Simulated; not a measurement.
Start from `[CH3][Ti-]1([OH])([Cl])[O]C=CC=[O+]1` and change one atom or group to get `[CH3][Ti-]1([F])([Cl])[O]C=CC=[O+]1`.

PBE0-D4/def2-TZVP geometries, multiplicity 1. Each molecule was computed in one conformer, which needn't be the lowest.

Scalar relativity is left out up to krypton.

```csv
property,`[CH3][Ti-]1([OH])([Cl])[O]C=CC=[O+]1`
HOMO energy (PBE/def2-TZVPP) / eV,-6.24
"ideal-gas entropy at 298 K and 1 bar (rigid rotor, harmonic PBE0-D4/def2-TZVP) / J/(mol·K)",454
HOMO–LUMO gap (B3LYP/def2-TZVPP) / eV,4.66
LUMO energy (ωB97M-V/def2-TZVPP) / eV,-0.42
size of the dipole moment (PBE/def2-TZVPP) / D,3.85
size of the dipole moment (ωB97M-V/def2-TZVPP) / D,4.22
```

Question: What does the change do to each property? (Estimate.)

Answer: The calculation gave: 
```json
{"property": "HOMO energy (PBE/def2-TZVPP) / eV", "`[CH3][Ti-]1([F])([Cl])[O]C=CC=[O+]1`": "-6.59", "shift": "-0.35"}
{"property": "ideal-gas entropy at 298 K and 1 bar (rigid rotor, harmonic PBE0-D4/def2-TZVP) / J/(mol·K)", "`[CH3][Ti-]1([F])([Cl])[O]C=CC=[O+]1`": "442", "shift": "-12"}
{"property": "HOMO–LUMO gap (B3LYP/def2-TZVPP) / eV", "`[CH3][Ti-]1([F])([Cl])[O]C=CC=[O+]1`": "4.87", "shift": "0.21"}
{"property": "LUMO energy (ωB97M-V/def2-TZVPP) / eV", "`[CH3][Ti-]1([F])([Cl])[O]C=CC=[O+]1`": "-0.56", "shift": "-0.14"}
{"property": "size of the dipole moment (PBE/def2-TZVPP) / D", "`[CH3][Ti-]1([F])([Cl])[O]C=CC=[O+]1`": "5.11", "shift": "1.26"}
{"property": "size of the dipole moment (ωB97M-V/def2-TZVPP) / D", "`[CH3][Ti-]1([F])([Cl])[O]C=CC=[O+]1`": "5.49", "shift": "1.27"}
```

With PBE0 the HOMO falls by 0.36 eV and the LUMO falls by 0.14 eV, so the gap widens by about 0.22 eV. PBE moves the HOMO by -0.35 eV and ωB97M-V by -0.21 eV. The zero-point energy changes by -27.5 kJ/mol with -3 modes. Dipoles are sizes alone; their direction can turn. Modes under 60 cm⁻¹, often nearly free rotors, make the harmonic entropy too high.

B3LYP here is the variant with VWN-RPA as its local correlation; programs differ in this.

Wall times of runs on species here (15 to 16 atoms): PBE0-D4/def2-TZVPP single point (2 runs), 5.5 to 7 s each; B97M-V/def2-TZVPP single point (2 runs), 6 to 11 s each; wB97M-V/def2-TZVPP single point (2 runs), 10 to 13 s each; PBE0-D4/def2-TZVP relaxation (2 runs), 43 to 64 s each; PBE0-D4/def2-TZVP vibrational analysis (2 runs), 2.2 to 5 min each. They ran on one NVIDIA H100 GPU, with 4 threads of AMD EPYC 7R13. The hosts and some GPUs were shared with other jobs. The program was a development build.
